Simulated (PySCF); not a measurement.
## NMR data sheet: C$_{5}$H$_{5}$P$_{3}$Si

```
Formula                               : C5H5P3Si
SMILES                                : C#Cc1pcpc([SiH3])p1
Point group of the computed structure : C1
Carbon signals                        : 5
Proton signals                        : 3
```

Numbering as in the mapped SMILES `[CH:1]#[C:2][c:3]1[p:4][cH:5][p:6][c:7]([SiH3:8])[p:9]1`; H(Xn) means a hydrogen on atom n.

- GFN2-xTB geometry
- PBE0/pcSseg-1 with gauge-including orbitals
- program: PySCF
- non-relativistic, single conformer, in vacuum, one averaged value for each set of equivalent atoms

Scale: $^{1}$H, $^{13}$C, $^{29}$Si against TMS; $^{31}$P vs H3PO4 (reference shieldings calculated alike).

| carbon | δC, type | δH (multiplicity) | HMBC from (2–3 bonds) | span of the C tensor (ppm) |
| --- | --- | --- | --- | --- |
| C1 | 115.1, CH | 4.98 (s) | – | 98 |
| C2 | 92.3, C | – | H(C1) | 305 |
| C3 | 185.1, C | – | H(C5), H(C1) | 408 |
| C5 | 187.4, CH | 11.08 (m) | – | 409 |
| C7 | 196.4, C | – | H(C5), H(Si8) | 429 |

Other nuclei:
| atoms | nucleus | environment | δ (ppm) | σ (ppm) |
| --- | --- | --- | --- | --- |
| H(Si8) | $^{1}$H | hydrogen on a silicon bonded to C | 5.07 | 26.65 |
| P9 | $^{31}$P | phosphorus bonded to 2 C, in a 6-membered ring | 328.8 | -10.5 |
| P4 | $^{31}$P | phosphorus bonded to 2 C, in a 6-membered ring | 280.5 | 37.9 |
| P6 | $^{31}$P | phosphorus bonded to 2 C, in a 6-membered ring | 272.4 | 46.0 |
| Si8 | $^{29}$Si | silicon bonded to C, 3 H | -62.3 | 411.4 |

- δC 196.4, 185.1: substituted aromatic carbon.
- δC 187.4: aromatic CH.
- δC 115.1: terminal alkyne carbon.
- δC 92.3: alkyne carbon; the triple bond shields along its axis, which puts it between sp3 and sp2 carbons.
- δH 11.08: hydrogen on an aromatic CH; the ring current deshields protons in the ring plane.

Splittings by $^{31}$P in the carbon and heteronuclear signals aren't shown, as no couplings were computed. Shifts are as computed. Against solution values, carbons near 30 ppm lie about +3 ppm off and those near 130 ppm about +5 ppm. Of 1211 compounds with measured shifts, 218 miss one by over three times the rms of a fit or turn the order of signals round; such compounds aren't used in these exercises. Experimental scales use liquid or dissolved standards, which lie at an offset from isolated H3PO4. Multiplicities follow the n + 1 count of equivalent neighbours, as no J values were calculated; m marks all less simple cases, F and P coupling included.

The PBE0/pcSseg-1 NMR shielding run behind this (14 atoms in its input) took 28 s of wall time on one thread (processor not recorded).
